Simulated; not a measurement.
Results of a calculation; reference values are marked as such.
The sulfur ion S2+, configuration [Ne] 3s1.75 3p2.25 (fractional occupations, a model configuration). Level of theory: scalar-relativistic Kohn-Sham, AM05, spin-polarised, spherical densities, finite nucleus; open shells are filled with parallel spins first; Fermi nuclear charge, rms radius 3.2611 fm (a radial shooting solver on a logarithmic mesh with Libxc functionals).

Normalised radial functions P(r) = r R(r), r in bohr:

r           2s up   2p up    3s up
0.003563   0.1178  0.0017   0.0400
0.004018   0.1318  0.0022   0.0447
0.004566   0.1483  0.0028   0.0503
0.005149   0.1655  0.0035   0.0561
0.005852   0.1858  0.0045   0.0630
0.006598   0.2067  0.0056   0.0701
0.007499   0.2313  0.0072   0.0785
0.008523   0.2583  0.0091   0.0876
0.009609   0.2858  0.0115   0.0969
0.01092    0.3175  0.0146   0.1077
0.01231    0.3495  0.0183   0.1185
0.014      0.3858  0.0233   0.1308
0.01578    0.4217  0.0292   0.1430
0.01793    0.4616  0.0370   0.1565
0.02038    0.5026  0.0468   0.1703
0.02298    0.5412  0.0582   0.1833
0.02612    0.5816  0.0732   0.1969
0.02945    0.6174  0.0906   0.2089
0.03347    0.6517  0.1132   0.2203
0.03774    0.6783  0.1391   0.2291
0.04289    0.6982  0.1726   0.2355
0.04875    0.7065  0.2129   0.2377
0.05497    0.7007  0.2580   0.2351
0.06247    0.6765  0.3147   0.2260
0.07044    0.6337  0.3768   0.2104
0.08006    0.5633  0.4529   0.1851
0.09026    0.4714  0.5340   0.1524
0.1026     0.3440  0.6305   0.1072
0.1166     0.1855  0.7364   0.0513
0.1315     0.0101  0.8424  -0.0101
0.1494    -0.2019  0.9599  -0.0837
0.1685    -0.4178  1.0704  -0.1576
0.1915    -0.6570  1.1836  -0.2376
0.2159    -0.8783  1.2795  -0.3087
0.2454    -1.0970  1.3640  -0.3740
0.2789    -1.2820  1.4226  -0.4209
0.3144    -1.4114  1.4482  -0.4413
0.3574    -1.4906  1.4390  -0.4312
0.4029    -1.5032  1.3939  -0.3873
0.4579    -1.4495  1.3072  -0.3014
0.5163    -1.3416  1.1930  -0.1853
0.5868    -1.1771  1.0435  -0.0287
0.667     -0.9795  0.8755   0.1519
0.752     -0.7830  0.7124   0.3309
0.8547    -0.5813  0.5447   0.5164
0.9637    -0.4143  0.4032   0.6704
1.095     -0.2692  0.2758   0.7973
1.235     -0.1669  0.1815   0.8687
1.404     -0.0919  0.1078   0.8867
1.595     -0.0457  0.0586   0.8445
1.799     -0.0214  0.0303   0.7577
2.044     -0.0084  0.0134   0.6297
2.305     -0.0031  0.0056   0.4943
2.62      -0.0009  0.0019   0.3530
2.953     -0.0002  0.0006   0.2379
3.357     0.0000  0.0001   0.1426
3.815     0.0000  0.0000   0.0771
4.302     0.0000  0.0000   0.0391
4.889     0.0000  0.0000   0.0167
5.512     0.0000  0.0000   0.0066
6.265     0.0000  0.0000   0.0021
7.064     0.0000  0.0000   0.0006
8.028     0.0000  0.0000   0.0001

2s up: eigenvalue -236.89 eV, 1 radial node at r = 0.132 bohr, <r> = 0.480 bohr, 90 % of the charge inside 0.752 bohr. 2p up: eigenvalue -182.37 eV, 0 radial nodes, <r> = 0.442 bohr, 90 % of the charge inside 0.737 bohr. 3s up: eigenvalue -40.692 eV, 2 radial nodes at r = 0.129, 0.599 bohr, <r> = 1.57 bohr, 90 % of the charge inside 2.34 bohr.

Time and hardware: the run behind this took 0.16 s of wall time on one thread (processor not recorded).
